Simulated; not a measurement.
Results of a calculation; reference values are marked as such.
Pa73+, 18 electrons, occupied as [Ar].

Code: a radial shooting solver on a logarithmic mesh with Libxc functionals. Model: Dirac Kohn-Sham, PBE, spin-unpolarised, spherical densities, finite nucleus; Fermi nuclear charge, rms radius 5.6995 fm.

Energy parts (eV):
total: -566917.68
kinetic: 720913.35
electron-nucleus: -1334830.35
Hartree: 53486.02
exchange-correlation: -6486.69

Orbitals (lengths in bohr, moments of r in powers of bohr):
orbital,occ.,eigenvalue (eV),<1/r>,small-component weight
1s1/2,2,-118930.4,120.1,1.24e-01
2s1/2,2,-27076.89,30.56,2.96e-02
2p1/2,2,-26401.44,30.47,2.96e-02
2p3/2,4,-22720.38,22.70,2.53e-02
3s1/2,2,-10637.55,11.89,1.14e-02
3p1/2,2,-10379.18,11.80,1.13e-02
3p3/2,4,-9403.057,9.681,1.02e-02

The highest occupied level is 3p3/2 at -9403.1 eV. Summed over all electrons, <r^2> = 0.2153 bohr^2, which gives a Langevin (diamagnetic) susceptibility term of -0.171 x 10^-6 cm^3/mol. The electron density at the nucleus is 5.694e+06 e/bohr^3. The density falls to 0.001 e/bohr^3 at r = 0.47 bohr. For comparison, the ionisation energy in NIST's Atomic Spectra Database is 9460 eV (theoretical). In exact Kohn-Sham theory the highest level is minus the ionisation energy, but local and semilocal functionals leave it too shallow, through self-interaction and a potential that decays too fast; potentials with the right tail come closer.

The calculation behind this took 0.06 s on one thread (processor not recorded).
